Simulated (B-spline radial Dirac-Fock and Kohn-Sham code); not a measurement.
Diagram lines of Mt⁸⁵⁺

System: Mt⁸⁵⁺ in the configuration 1s2 2s2 2p6 3s2 3p6 3d6 (predicted ground configuration).

Input of the calculation (task.json; shells as n, l, electrons):

```json
{"items": [{
  "Z": 109,
  "q": 85,
  "cfg": [[1, 0, 2], [2, 0, 2], [2, 1, 6], [3, 0, 2], [3, 1, 6], [3, 2, 6]],
  "A": 277,
  "rrms": 6.0196,
  "do": ["binding"]
}]}
```

Run with: `python xray_run.py task.json out`

Level of theory: relaxed Dirac-Fock hole states (ΔSCF) with Breit and QED corrections and a finite nucleus; a radial B-spline solver. A line energy is the difference of two single-hole energies; the list is a selection of electric-dipole transitions between resolved j subshells. No correlation.

```tsv
line	energy (eV)	wavelength (Å)
K-M3	171421.4	0.072327
K-M2	169008.7	0.073360
K-L3	152029.7	0.081553
K-L2	142762.9	0.086846
L1-M3	29665.7	0.41794
L1-M2	27253.0	0.45494
L2-M1	25809.7	0.48038
L3-M1	16542.9	0.74947
```
